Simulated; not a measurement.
Species: the krypton ion Kr3+. Configuration: [Ar] 3d10 4s1 4p3 5s1 (not the ground configuration). All-electron calculation, scalar-relativistic Kohn-Sham, HCTH/407, spin-unpolarised, spherical densities, point nucleus. Program: a radial shooting solver on a logarithmic mesh with Libxc functionals.

X-ray form factor f0, the Fourier transform of the density (f0(0) = 33):

sin(theta)/lambda (1/angstrom)  f0 (electrons)
0.05                                    32.478
0.1                                     31.155
0.15                                    29.500
0.2                                     27.811
0.25                                    26.172
0.3                                     24.586
0.4                                     21.621
0.5                                     18.975
0.6                                     16.613
0.8                                     12.642
1                                        9.768
1.25                                     7.582
1.5                                      6.388
2                                        5.057

Timing: the run behind this took 0.13 s on one thread (processor not recorded).
